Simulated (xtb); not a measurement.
CHO₂ (SMILES O=[C]O), doublet, geometry from GFN2-xTB.

Here is a job for xtb.
```
$ xtb mol.xyz --gfn 2 --uhf 1 --json

# file mol.xyz
4

O      0.96524299    -0.68266293    -0.07297714
C      0.27215273     0.25895493     0.16812286
O     -0.97929832     0.51321904    -0.00094281
H     -1.52047372    -0.19817851    -0.41737758
```

Give the partial charges in atom order at the level xtb with GFN2-xTB.

O1 -0.30, C2 0.28, O3 -0.30, H4 0.32

What is the computed total energy (GFN2-xTB)?

-10.6946 Eh

Give the dipole moment at the level GFN2-xTB.

2.56 D
